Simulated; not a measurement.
Fm40+, 60 electrons, occupied as [Ar] 3d10 4s2 4p5 4d10 4f14 5f1 (not the ground configuration). Calculated with a radial shooting solver on a logarithmic mesh with Libxc functionals: Dirac Kohn-Sham, BLYP, spin-unpolarised, spherical densities, point nucleus; open shells are shared between the two j in proportion to 2j + 1.

Radial electron density D(r) = 4 pi r^2 rho(r):

| r (bohr) | D(r) (e/bohr) |
|---|---|
| 0.001257 | 48.61 |
| 0.001429 | 55.92 |
| 0.001624 | 64.02 |
| 0.00186 | 73.47 |
| 0.002114 | 83.12 |
| 0.002422 | 94.05 |
| 0.002753 | 104.8 |
| 0.003129 | 115.7 |
| 0.003585 | 127.1 |
| 0.004074 | 137.3 |
| 0.00463 | 146.5 |
| 0.005305 | 154.5 |
| 0.006029 | 159.9 |
| 0.006908 | 162.9 |
| 0.007851 | 162.9 |
| 0.008923 | 160.4 |
| 0.01022 | 155.4 |
| 0.01162 | 149.6 |
| 0.01331 | 143.8 |
| 0.01513 | 140.3 |
| 0.0172 | 140.4 |
| 0.0197 | 145.6 |
| 0.02239 | 155.3 |
| 0.02545 | 168.2 |
| 0.02916 | 182.4 |
| 0.03314 | 192.4 |
| 0.03796 | 195.7 |
| 0.04315 | 190.7 |
| 0.04904 | 179.4 |
| 0.05618 | 166.2 |
| 0.06386 | 158.9 |
| 0.07258 | 161.1 |
| 0.08315 | 172.9 |
| 0.0945 | 185.9 |
| 0.1083 | 191.3 |
| 0.1231 | 181.9 |
| 0.1399 | 160.7 |
| 0.1602 | 136.5 |
| 0.1821 | 123.8 |
| 0.2086 | 125.0 |
| 0.2371 | 132.5 |
| 0.2695 | 133.6 |
| 0.3088 | 118.9 |
| 0.3509 | 91.88 |
| 0.3989 | 60.77 |
| 0.457 | 33.08 |
| 0.5194 | 16.33 |
| 0.595 | 7.232 |
| 0.6763 | 3.500 |
| 0.7686 | 1.779 |
| 0.8806 | 0.8018 |
| 1.001 | 0.3090 |
| 1.138 | 0.09038 |
| 1.303 | 0.01705 |
| 1.481 | 0.002351 |
| 1.697 | 0.0001724 |

D(r) has 4 maxima, at r = 0.00736, 0.0374, 0.107, 0.257 bohr, and minima at 0.0161, 0.0665, 0.193 bohr, inside which lie 2.13, 10.86, 31.03 electrons.

The calculation behind this took 0.13 s on one thread (processor not recorded).
